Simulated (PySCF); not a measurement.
## Complete the spectrum of Hf(C5H4Me)H3

Compound: Hf(C5H4Me)H3, C6H10Hf (singlet state).
Bonds: Hf1–C2, Hf1–C4, Hf1–C5, Hf1–C6, Hf1–C7, C2–C3, C2–C4, C2–C7, C4–C5, C5–C6, C6–C7. Hydrogens: H15, H16, H17 on Hf1; H8, H9, H10 on C3; H11 on C4; H12 on C5; H13 on C6; H14 on C7.

Level of theory: TDDFT B3LYP/def2-SVPD, vertical, gas phase, core orbitals frozen in the response, def2 core potentials past Kr (PySCF 2.14.0, density-fitted response routines). Geometry: PBE0-D3(BJ)/def2-SVP; no solvent, vibrations or thermal averaging. Spin–orbit coupling is left out.

Orbital energies (eV): HOMO-3 -7.58, HOMO-2 -7.49, HOMO-1 -7.44, HOMO -7.25, LUMO -1.70, LUMO+1 -1.66, LUMO+2 -1.47.

Lowest singlets, with some entries withheld (?).

| state | ν̃ (cm⁻¹) | f | main configurations (H = HOMO, L = LUMO) |
| --- | --- | --- | --- |
| S1 | 34850 | 0.0001 | H→L (30%), H-2→L (28%), H-1→L+1 (17%) |
| S2 | 35890 | 0.0017 | H-1→L+1 (47%), H-2→L+1 (14%), H→L (10%) |
| S3 | 35980 | 0.0027 | H-1→L (30%), H→L+1 (17%), H-2→L+1 (15%) |
| S4 | 36940 | 0.0021 | H→L+2 (35%), H→L+1 (29%), H-2→L+2 (21%) |
| S5 | 37210 | 0.0056 | H→L (43%), H-1→L+2 (19%), H-2→L (16%) |
| S6 | ? | 0.0006 | H-1→L+2 (47%), H-2→L (14%), H-3→L+1 (12%) |
| S7 | ? | 0.0018 | H→L+1 (42%), H-1→L (26%) |
| S8 | ? | 0.063 | H-2→L+1 (47%), H-3→L (15%), H-1→L+1 (11%) |
| S9 | ? | 0.0092 | H-2→L+2 (47%), H→L+2 (42%) |
| S10 | ? | 0.011 | H-3→L+1 (62%), H-3→L+2 (14%) |

Task: Supply the missing values.

Result: 
- S6: ν̃ = 37770 cm⁻¹
- S7: ν̃ = 38180 cm⁻¹
- S8: ν̃ = 38650 cm⁻¹
- S9: ν̃ = 38990 cm⁻¹
- S10: ν̃ = 39940 cm⁻¹

Task: Where do the lowest triplets lie (Tamm–Dancoff)?

Result: T1 3.98 eV, H→L (45%), H-2→L (30%), H-1→L (16%); T2 4.06 eV, H-1→L+1 (61%), H-2→L+1 (18%); T3 4.07 eV, H-1→L (25%), H→L+1 (23%), H-2→L+1 (14%); T4 4.17 eV, H-1→L (39%), H→L+1 (34%). E(S1) − E(T1) = +0.35 eV.

Task: What is the mean static polarisability from the same response equations?

Result: 109.9 au (16.29 Å³), with principal values 103.7, 107.0 and 119.1 au.

Task: How far apart are S5 and S7, in eV and cm⁻¹?

Result: 4.733 − 4.613 = 0.120 eV, or about 970 cm⁻¹.

Hardware: an Intel Xeon at 2.50 GHz with one thread, on a shared host. Cost: 2.2 min wall (grids of density and orbitals included), 1.0 GiB resident at most.
